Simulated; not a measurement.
fac-[Mn(CN)3(NH3)3]+ (C3H9MnN6⁺) was relaxed with PBE-D4 (def2-SVP) in these states: charge +1 quartet, charge +2 triplet, neutral quintet. The geometries follow in no particular order.

A:

```csv
atom,x (Å),y (Å),z (Å)
Mn1,0.065,-0.285,-0.243
C2,-1.563,-0.981,-0.927
N3,-2.563,-1.461,-1.346
N4,1.927,-0.274,0.767
H5,2.779,-0.062,0.219
H6,2.110,-1.203,1.194
H7,1.951,0.383,1.567
C8,-2.268,0.262,3.514
N9,-2.927,0.354,4.489
N10,-0.273,1.578,-0.923
H11,0.280,1.862,-1.751
H12,-0.122,2.304,-0.199
H13,-1.270,1.659,-1.201
C14,-1.503,0.155,2.383
N15,-0.842,0.063,1.410
N16,0.940,-0.964,-1.977
H17,1.080,-1.992,-1.938
H18,1.864,-0.570,-2.230
H19,0.337,-0.826,-2.808
```

B:

```xyz
19

Mn    0.376   -0.055    0.081
C     1.087   -1.546    1.039
N     1.378   -2.521    1.641
N    -0.356    1.643   -0.989
H    -1.365    1.711   -1.195
H     0.138    1.704   -1.894
H    -0.096    2.503   -0.478
C     1.772   -0.218   -1.211
N     2.523   -0.298   -2.121
N    -1.139    0.110    1.578
H    -2.099    0.360    1.295
H    -0.839    0.818    2.268
H    -1.203   -0.776    2.107
C     1.471    1.125    1.109
N     2.021    1.943    1.762
N    -0.788   -1.416   -1.084
H    -0.360   -1.514   -2.019
H    -1.790   -1.219   -1.233
H    -0.729   -2.354   -0.656
```

C:

Cartesian coordinates in Å:
```
Mn 0.627 -0.124 0.116
C 0.732 -1.524 1.471
N 0.590 -2.359 2.293
N 0.584 1.378 -1.368
H -0.362 1.646 -1.669
H 1.096 1.035 -2.194
H 1.063 2.216 -1.009
C 1.468 -1.326 -1.299
N 1.861 -1.868 -2.272
N -1.184 0.789 1.359
H -2.151 0.951 1.046
H -0.833 1.664 1.775
H -1.233 0.116 2.139
C 1.601 1.243 1.292
N 2.050 2.199 1.820
N -1.305 -1.290 -0.785
H -1.011 -1.671 -1.696
H -2.282 -0.979 -0.875
H -1.310 -2.099 -0.145
```

Task: Judge from the bond lengths which geometry belongs to which state (an estimate).

Result: A is the charge +2 triplet (Mn1–C8 4.456 Å, Mn1–C14 3.089 Å, Mn1–N16 2.058 Å); B is the charge +1 quartet (Mn1–C8 1.910 Å, Mn1–C14 1.910 Å, Mn1–N16 2.137 Å); C is the neutral quintet (Mn1–C8 2.038 Å, Mn1–C14 2.049 Å, Mn1–N16 2.430 Å).

At PBE-D4/def2-SVP the relaxed charge 2 triplet is spin-contaminated (final ⟨S²⟩ up to 2.24, 2.00 for a pure state). The name describes the quartet; other states may take another shape.

Run times: 3 timed runs behind this (PBE-D4/def2-SVP relaxation; inputs of 19 atoms) took 14 s to 3.2 min of wall time each, on 4 threads of Intel Xeon 6975P-C. Launch command: `dft run in.yaml --threads 4 --pin off --events-out ev --progress --plain --max-ram 9574MiB`. The hosts were shared, and the program was a development build.
